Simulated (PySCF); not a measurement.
Species: C₅H₁₂N₂Si.
Atom-mapped SMILES: `[CH2:1]=[CH:2][CH2:3][C@H:4]1[CH2:5][NH:6][SiH2:7][NH:8]1` (hydrogens: H9, H10 on C1; H11 on C2; H12, H13 on C3; H14 on C4; H15, H16 on C5; H17 on N6; H18, H19 on Si7; H20 on N8)

All values: PBE0/def2-SVPD (PySCF, non-relativistic), on one gas-phase PBE0-D3(BJ)/def2-SVP geometry that isn't relaxed in the solvent. The solvent is an IEF-PCM continuum (cavity from Bondi-type radii × 1.2), and excitations are vertical TDDFT with non-equilibrium linear response and a frozen core. The model holds no explicit solvent molecules, cavitation or dispersion.

Gas-phase singlets (H = HOMO, L = LUMO):

| state | E (eV) | λ (nm) | f | leading configuration |
| --- | --- | --- | --- | --- |
| S1 | 5.707 | 217 | 0.010 | H→L+1 79% |
| S2 | 5.783 | 214 | 0.002 | H-1→L+1 68% |
| S3 | 5.819 | 213 | 0.025 | H→L 65% |
| S4 | 6.056 | 205 | 0.003 | H-1→L 76% |
| S5 | 6.122 | 203 | 0.002 | H→L+2 78% |

Question: Give the list for chloroform (ε = 4.711), n² = 2.09.

Answer: 
```json
{"state": "S1", "E (eV)": "5.732", "λ (nm)": "216", "f": "0.018", "leading configuration": "H→L+1 76%", "change by rank (eV)": "+0.025"}
{"state": "S2", "E (eV)": "5.827", "λ (nm)": "213", "f": "0.010", "leading configuration": "H-1→L+1 81%", "change by rank (eV)": "+0.044"}
{"state": "S3", "E (eV)": "5.851", "λ (nm)": "212", "f": "0.027", "leading configuration": "H→L 71%", "change by rank (eV)": "+0.032"}
{"state": "S4", "E (eV)": "6.116", "λ (nm)": "203", "f": "0.004", "leading configuration": "H-1→L 72%", "change by rank (eV)": "+0.060"}
{"state": "S5", "E (eV)": "6.161", "λ (nm)": "201", "f": "0.002", "leading configuration": "H→L+2 80%", "change by rank (eV)": "+0.039"}
```

Question: How do the frontier levels move from gas to chloroform?

Answer: 
```json
{"orbital": "LUMO+2", "gas (eV)": "0.73", "solvent (eV)": "0.82", "change (eV)": "+0.09", "Löwdin shares, gas": "Si7 27 %, H17 9 %, C5 9 %, H20 5 %", "Löwdin shares, solvent": "Si7 32 %, C5 8 %, H17 7 %, N6 5 %"}
{"orbital": "LUMO+1", "gas (eV)": "0.43", "solvent (eV)": "0.51", "change (eV)": "+0.08", "Löwdin shares, gas": "Si7 34 %, H19 13 %, H18 13 %, H20 8 %", "Löwdin shares, solvent": "Si7 36 %, H19 14 %, H18 14 %, H20 7 %"}
{"orbital": "LUMO", "gas (eV)": "0.16", "solvent (eV)": "0.22", "change (eV)": "+0.06", "Löwdin shares, gas": "C1 33 %, C2 32 %, H10 6 %, C3 6 %", "Löwdin shares, solvent": "C1 33 %, C2 33 %, H10 6 %, H9 6 %"}
{"orbital": "HOMO", "gas (eV)": "-6.58", "solvent (eV)": "-6.55", "change (eV)": "+0.03", "Löwdin shares, gas": "N6 36 %, N8 25 %, C5 8 %, C4 6 %", "Löwdin shares, solvent": "N6 32 %, N8 28 %, C5 8 %, C4 6 %"}
{"orbital": "HOMO-1", "gas (eV)": "-6.75", "solvent (eV)": "-6.74", "change (eV)": "+0.01", "Löwdin shares, gas": "N8 28 %, N6 20 %, Si7 13 %, H19 7 %", "Löwdin shares, solvent": "N8 25 %, N6 24 %, Si7 13 %, H19 7 %"}
{"orbital": "HOMO-2", "gas (eV)": "-7.52", "solvent (eV)": "-7.47", "change (eV)": "+0.05", "Löwdin shares, gas": "C1 36 %, C2 33 %, C3 7 %", "Löwdin shares, solvent": "C1 36 %, C2 32 %, C3 8 %"}
{"orbital": "HOMO-3", "gas (eV)": "-9.42", "solvent (eV)": "-9.40", "change (eV)": "+0.02", "Löwdin shares, gas": "Si7 26 %, H19 15 %, H18 12 %, N6 9 %", "Löwdin shares, solvent": "Si7 21 %, H19 13 %, C5 9 %, C4 9 %"}
```

The HOMO–LUMO gap goes from 6.74 to 6.77 eV. Rows go by rank; for HOMO-3 the atom shares or the degeneracy differ between the runs, so the row needn't follow one orbital.

Of two timed runs behind this (TDDFT PBE0/def2-SVPD; inputs of 20 atoms), the shorter took 44 s of wall time and the longer 65 s, on one thread of Arm Neoverse V2. The hosts were shared, so the times are rough.
